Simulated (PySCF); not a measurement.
Computed properties of Al(OH)2(PH2) (AlH4O2P), SMILES [OH][Al]([OH])[PH2]

AlH4O2P, SMILES [OH][Al]([OH])[PH2]. Geometry optimised at TPSSh-D3(BJ)/def2-SVP. One conformer was computed; it need not be the lowest. All values are computed for the isolated molecule unless a solvent is named; none is compared with measurement here.

**Structure.** The optimised structure has Cs symmetry. All 18 harmonic modes at TPSSh-D3(BJ)/def2-SVP (PySCF) are real, so it is a minimum. With heavy atoms numbered as in [Al:1]([OH:2])([OH:4])[PH2:6], the shortest bond between them is Al1–O2 at 1.706 Å and the longest Al1–P6 at 2.317 Å.

**Vibrations.** The strongest infrared lines (harmonic, unscaled, degenerate partners summed) lie at 468 cm⁻¹ (337 km/mol, H 87 %, O 12 %), 336 cm⁻¹ (294 km/mol, H 79 %, O 17 %), 815 cm⁻¹ (164 km/mol, O 49 %, Al 34 %, H 16 %). The softest mode is at 99 cm⁻¹ and the zero-point energy is 27.6 kcal/mol.

**Electronic structure.** r2SCAN/def2-TZVP (PySCF) places the frontier levels at -6.51 and -0.80 eV, a gap of 5.71 eV, and gives a dipole moment of 2.76 D and a mean polarisability of 58.3 bohr³.

**Excitations.** TDA-B3LYP/def2-SVPD (PySCF) has S1 at 5.44 eV (228 nm, f = 0.105, bright); the most intense of the 10 singlets computed lies at 7.44 eV (f = 0.11). T1 (TDA) is at 4.91 eV, 0.53 eV under S1. No vertical singlet excitation falls in the visible range (under 3.1 eV).

**NMR.** GIAO shifts at HF/pcSseg-1 (PySCF) (non-relativistic, atoms alike by connectivity averaged): ¹H from 1.1 to 2.3 ppm against TMS.
